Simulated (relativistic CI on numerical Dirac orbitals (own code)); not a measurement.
**Sensitivity of the levels of No LV to α and to the nuclear radius**

Computed by Dirac-Coulomb-Breit CI, KLI orbitals optimised for each configuration, derivatives by finite differences, unscaled Slater integrals, QED left out (own radial code, finite nucleus).

Configuration list (outside the closed core [Ar] 3d10): 4s²4p⁶4d¹⁰4f², 4s²4p⁶4d⁹4f³, 4s²4p⁵4d¹⁰4f³, 4s²4p⁶4d¹⁰4f5s, 4s²4p⁶4d¹⁰4f5p, 4s4p⁶4d¹⁰4f³, 4s²4p⁶4d¹⁰5s², 4s²4p⁶4d⁹4f²5s. Levels of other configurations are missing.

With x = (α/α₀)² − 1 an excitation energy changes as ω = ω₀ + qx; K = 2q/ω₀ is the relative enhancement. Terms are leading LS components, so labels can repeat. The field-shift factor is F = δν/δ⟨r²⟩ for the transition from the lowest level.

Lowest level 4s²4p⁶4d¹⁰4f² ³H4.

| Level | ω₀ (cm⁻¹) | q (cm⁻¹) | K | F (GHz/fm²) |
| --- | --- | --- | --- | --- |
| 4s²4p⁶4d¹⁰4f² ³F2 | 45367 | 5720 | 0.252 | 2.15 |
| 4s²4p⁶4d¹⁰4f² ³P0 | 166324 | 14780 | 0.178 | 7.92 |
| 4s²4p⁶4d¹⁰4f² ³H5 | 212601 | 204700 | 1.93 | 38.6 |
| 4s²4p⁶4d¹⁰4f² ¹G4 | 235375 | 204500 | 1.74 | 39.3 |
| 4s²4p⁶4d¹⁰4f² ³F3 | 238968 | 206900 | 1.73 | 39.6 |
| 4s²4p⁶4d¹⁰4f² ¹I6 | 292358 | 212800 | 1.46 | 42.8 |
| 4s²4p⁶4d¹⁰4f² ³P2 | 297873 | 205100 | 1.38 | 41.3 |
| 4s²4p⁶4d¹⁰4f² ³P1 | 331613 | 209700 | 1.26 | 42.9 |
| 4s²4p⁶4d¹⁰4f² ³H6 | 455744 | 397600 | 1.74 | 76.5 |
| 4s²4p⁶4d¹⁰4f² ³F4 | 459641 | 411300 | 1.79 | 78.5 |
| 4s²4p⁶4d¹⁰4f² ¹D2 | 527006 | 410500 | 1.56 | 80.5 |
| 4s²4p⁶4d¹⁰4f² ¹S0 | 652784 | 403300 | 1.24 | 84.1 |
| 4s²4p⁶4d⁹4f³ ⁵H°4 | 2750164 | 30270 | 0.022 | 217 |
| 4s²4p⁶4d⁹4f³ ⁵H°3 | 2758292 | 42820 | 0.031 | 219 |
| 4s²4p⁶4d⁹4f³ ⁵G°2 | 2767601 | 41300 | 0.0298 | 217 |
| 4s²4p⁶4d⁹4f³ ³H°5 | 2776281 | 29050 | 0.0209 | 218 |
| 4s²4p⁶4d⁹4f³ ³L°7 | 2797918 | 22490 | 0.0161 | 218 |
| 4s²4p⁶4d⁹4f³ ³K°6 | 2798487 | 24000 | 0.0172 | 218 |
| 4s²4p⁶4d⁹4f³ ³D°2 | 2803478 | 35970 | 0.0257 | 219 |
| 4s²4p⁶4d⁹4f³ ³P°1 | 2820917 | 41010 | 0.0291 | 220 |
| 4s²4p⁶4d⁹4f³ ³G°4 | 2840323 | 33860 | 0.0238 | 221 |
| 4s²4p⁶4d⁹4f³ ³F°3 | 2857432 | 36990 | 0.0259 | 220 |
| 4s²4p⁶4d⁹4f³ ⁵D°0 | 2876249 | 56010 | 0.0389 | 225 |

At this charge energies of transitions that change n are usually good to better than 1 %, and those within a shell (Δn = 0) to a few per cent.
